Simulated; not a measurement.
Consider the cleavage of the Si–B bond: `B[SiH](C)[SiH3]` + H₂Se → `C[SiH]([SiH3])[SeH]` + BH₃.

Program: an electronic-structure code. Geometries: PBE0-D4/def2-TZVP. ΔE: electronic, gas phase. CBS: MP2 limit from def2 TZ/QZ plus the TZ coupled-cluster correction, frozen cores. This one scheme is used for every species. For Se outer-core shells are correlated without core-valence functions, which leaves a few kJ/mol of doubt a bond. Scalar relativity is left out up to krypton. One conformer a species, not always the lowest.

```
              species  MP2/def2-QZVPP energy (Eh)
    `B[SiH](C)[SiH3]`                  -646.26143
                 H₂Se                 -2401.64268
`C[SiH]([SiH3])[SeH]`                 -3021.41650
                  BH₃                   -26.52238
```

Problem. Work out ΔE.

Solution. ΔE = (-3021.41650) + (-26.52238) − (-646.26143) − (-2401.64268) = -0.03477 Eh = -0.95 eV. CCSD(T)/CBS gives -0.84 eV.

Largest T1 diagnostic among the species: 0.013.

From PBE to PBE0 (25 % exact exchange), in def2-TZVPP and without D4, ΔE moves by −0.08 eV. The D4 term adds −0.06 eV with B3LYP and −0.03 eV with PBE0; it sums over pairs of atoms, weighted by their polarisabilities, and B3LYP, whose exchange is more repulsive, gets the larger term.

B3LYP here is the variant with VWN-RPA as its local correlation; programs differ in this.

Wall-clock times of runs on species here (3 to 13 atoms): PBE0-D4/def2-TZVPP single point (4 runs), 0.45 to 4.9 s each; CCSD(T)/def2-TZVPP single point (4 runs), 0.85 s to 5.2 min each. They ran on 2 to 4 threads of AMD EPYC 7R13 or Arm Neoverse V1 (where recorded). Some hosts were shared, and the program was a development build.
